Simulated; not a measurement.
A made-up structure of CH3BSSi, singlet:

```
atom    x (Å)    y (Å)    z (Å)
  C1  -1.1050   1.5507  -0.2138
 Si2   0.0157   0.0408   0.0396
  B3   1.3944  -1.5076   0.5309
  S4   0.2428  -2.1219  -0.9884
  H5  -1.9694   1.5924  -1.0618
  H6  -0.9644   2.5252   0.4946
  H7   2.3858  -2.0795   1.1990
```

It is relaxed with PBE-D4/def2-SVP and then PBE0-D4/def2-TZVP. Atoms count as bonded within 1.22 times the sum of their covalent radii (H–H: 0.88 Å). The end point is not checked to be a true minimum.

Does its bonding change? (A judgement: the text doesn't fix the answer.)

The calculation gives: No: no bond forms or breaks.

Where it ends: The first stage lowers the energy by 1.64 eV in 7 steps. It ends as CH₃BSSi ([CH2][Si]1[BH][S]1):
```xyz
7
angstrom
C -0.9865 1.3845 -0.1910
Si 0.0140 0.0362 0.0349
B 1.2450 -1.3458 0.4742
S 0.2169 -1.8947 -0.8825
H -1.7586 1.4221 -0.9478
H -0.8608 2.2544 0.4416
H 2.1299 -1.8567 1.0707
```

Labels in which every atom is bracketed show which atoms are joined, not bond orders.

For scale, one of the runs: PBE0-D4/def2-TZVP relaxation, 154 basis functions, launched by `dft run in.yaml --threads 2 --pin off --events-out ev --progress --plain --max-ram 4352MiB`. Hardware: 2 CPU threads of an Arm Neoverse V2, shared host. Wall time about 36 s.
